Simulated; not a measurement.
Mulliken charges of `OC[AsH]O` from PBE/def2-TZVPP (PBE0-D4/def2-TZVP geometry).

```json
{"atom": "O1", "x (Å)": "-0.589", "y (Å)": "0.246", "z (Å)": "-1.394", "charge (e)": "-0.299"}
{"atom": "C2", "x (Å)": "0.653", "y (Å)": "0.369", "z (Å)": "-0.767", "charge (e)": "-0.097"}
{"atom": "As3", "x (Å)": "0.701", "y (Å)": "-0.592", "z (Å)": "0.965", "charge (e)": "0.247"}
{"atom": "O4", "x (Å)": "-1.019", "y (Å)": "-0.142", "z (Å)": "1.338", "charge (e)": "-0.420"}
{"atom": "H5", "x (Å)": "-1.262", "y (Å)": "0.343", "z (Å)": "-0.708", "charge (e)": "0.204"}
{"atom": "H6", "x (Å)": "0.912", "y (Å)": "1.417", "z (Å)": "-0.561", "charge (e)": "0.097"}
{"atom": "H7", "x (Å)": "1.422", "y (Å)": "-0.050", "z (Å)": "-1.421", "charge (e)": "0.101"}
{"atom": "H8", "x (Å)": "0.322", "y (Å)": "-1.931", "z (Å)": "0.338", "charge (e)": "-0.020"}
{"atom": "H9", "x (Å)": "-1.051", "y (Å)": "0.293", "z (Å)": "2.193", "charge (e)": "0.188"}
```

By hand: the dipole of these point charges (1 e Å = 4.8032 D).

Σ q r = (0.485, 0.100, 0.231) e Å, of length 0.546 e Å = 2.62 D.

How does the dipole of the full density compare? (An estimate is asked.)

The calculation gave: (0.172, 0.148, 0.349) e Å, 2.00 D; the point charges give 1.31 times that, at 38° from its direction.

Point charges leave out the atoms' own dipoles, such as those of lone pairs, and Mulliken's split depends on the basis, so the two needn't agree.

Wall-clock times of runs on this molecule (9 atoms): PBE0-D4/def2-TZVPP single point, 1.4 s; PBE0-D4/def2-TZVP relaxation, 17 s; PBE0-D4/def2-TZVP vibrational analysis, 54 s. They ran on 4 threads of Intel Xeon 6975P-C. The hosts were shared with other jobs. The program was a development build.
